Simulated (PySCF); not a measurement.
# A survey of ³¹P NMR shifts

PySCF calculation with GFN2-xTB geometry and shieldings: GIAO PBE0/pcSseg-1; one computed conformer, averaged over atoms made equivalent by symmetry, fast rotation or ring inversion, non-relativistic, no solvent model.

Shieldings were converted by a linear fit to measured shifts: ³¹P (scatter 18.1 ppm rms vs H3PO4, solution or neat liquid). Occasional misses reach two or three times the rms, and more in compound classes unlike the fitted ones.

Question: Give the ³¹P shifts of `C[P@@](=O)(P)c1cccs1`, `CPc1ccc(C)cc1`.

Answer: 
```json
{"compound": "[CH3:1][P@@:2](=[O:3])([PH2:4])[c:5]1[cH:6][cH:7][cH:8][s:9]1", "environment": "P2: phosphorus bonded to 2 C, O, P", "δ (ppm)": "10.6"}
{"compound": "[CH3:1][P@@:2](=[O:3])([PH2:4])[c:5]1[cH:6][cH:7][cH:8][s:9]1", "environment": "P4: phosphorus bonded to P, 2 H", "δ (ppm)": "-136.5"}
{"compound": "CPc1ccc(C)cc1", "environment": "phosphorus bonded to 2 C, H", "δ (ppm)": "-58.4"}
```

Question: Match the shifts 189.4, 163.1, 22.0, -44.6, -161.4 ppm to `C#CCP=C=O`, `CCc1cpccc1C`, `C[Si](C)(C)CP=C=CF`, `CP(C)c1ccccc1`, `C=Cp1ccc(C)c1C`.

Answer: 189.4: CCc1cpccc1C (phosphorus bonded to 2 C, in a 6-membered ring); 163.1: C[Si](C)(C)CP=C=CF (phosphorus bonded to 2 C); 22.0: C=Cp1ccc(C)c1C (ring phosphorus); -44.6: CP(C)c1ccccc1 (phosphorus bonded to 3 C); -161.4: C#CCP=C=O (phosphorus bonded to 2 C).

Run times: 7 timed runs behind this (PBE0/pcSseg-1 NMR shielding; inputs of 9 to 21 atoms) took 9.8 s to 2.5 min of wall time each (median 60 s), on one thread of various Arm Neoverse processors (where recorded). Some hosts were shared with other jobs.
